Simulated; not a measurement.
Ce, configuration [Xe] 4f(up 1, down 0) 5d(up 0.5, down 0.5) 6s2 (fractional occupations, a model configuration).

All-electron calculation, non-relativistic Kohn-Sham, BLYP, spin-polarised, spherical densities, point nucleus; relativity is left out, which matters for an element this heavy. Program: a radial shooting solver on a logarithmic mesh with Libxc functionals.

Energy parts (eV):
| part | energy |
|---|---|
| total | -233198.95 |
| kinetic | 233131.82 |
| electron-nucleus | -552025.05 |
| Hartree | 91216.11 |
| exchange-correlation | -5521.83 |

Orbitals (lengths in bohr, moments of r in powers of bohr; <r^-3> diverges for s and p1/2; r(90%) holds 90 % of the orbital's charge):
orbital	occ.	eigenvalue (eV)	<r^-3>	r(90%)	<1/r>
1s up	1	-38304.85	-	0.0465	57.47
1s down	1	-38304.85	-	0.0465	57.47
2s up	1	-5955.713	-	0.172	13.27
2s down	1	-5955.708	-	0.172	13.27
2p up	3	-5633.386	6534	0.154	13.29
2p down	3	-5633.383	6534	0.154	13.29
3s up	1	-1280.949	-	0.429	4.921
3s down	1	-1280.630	-	0.429	4.922
3p up	3	-1141.554	1276	0.423	4.854
3p down	3	-1141.259	1277	0.423	4.855
3d up	5	-881.7947	212.8	0.397	4.737
3d down	5	-881.5764	212.9	0.397	4.738
4s up	1	-257.3499	-	0.958	2.080
4s down	1	-256.5481	-	0.958	2.080
4p up	3	-205.3558	274.3	0.999	1.987
4p down	3	-204.5540	274.3	0.999	1.987
4d up	5	-114.1700	37.85	1.11	1.781
4d down	5	-113.3730	37.84	1.11	1.781
4f up	1	-9.0128	4.722	1.74	1.272
4f down	0	-8.3122	4.683	1.76	1.265
5s up	1	-37.1171	-	2.28	0.8290
5s down	1	-36.7148	-	2.28	0.8258
5p up	3	-22.9411	40.56	2.60	0.7327
5p down	3	-22.6251	40.01	2.61	0.7290
5d up	0.5	-3.5664	2.587	4.45	0.4697
5d down	0.5	-3.4491	2.508	4.51	0.4643
6s up	1	-3.3757	-	6.67	0.2773
6s down	1	-3.3450	-	6.70	0.2760

The highest occupied level is 6s down at -3.345 eV. The configuration is held as typed, so some empty levels lie below it. The electron density at the nucleus is 1.384e+05 e/bohr^3. Virial ratio -V/T = 2.00029. Spin moment in Bohr magnetons: 1. The spin density at the nucleus is 0.0973 e/bohr^3 (1s 0.0005, 2s -0.0283, 3s -0.4845, 4s -0.0010, 5s 0.5486, 6s 0.0621). Summed over all electrons, <r^2> = 97.31 bohr^2, which gives a Langevin (diamagnetic) susceptibility term of -77.1 x 10^-6 cm^3/mol.

Time and hardware: the run behind this took 0.27 s (wall time) on one thread (processor not recorded).
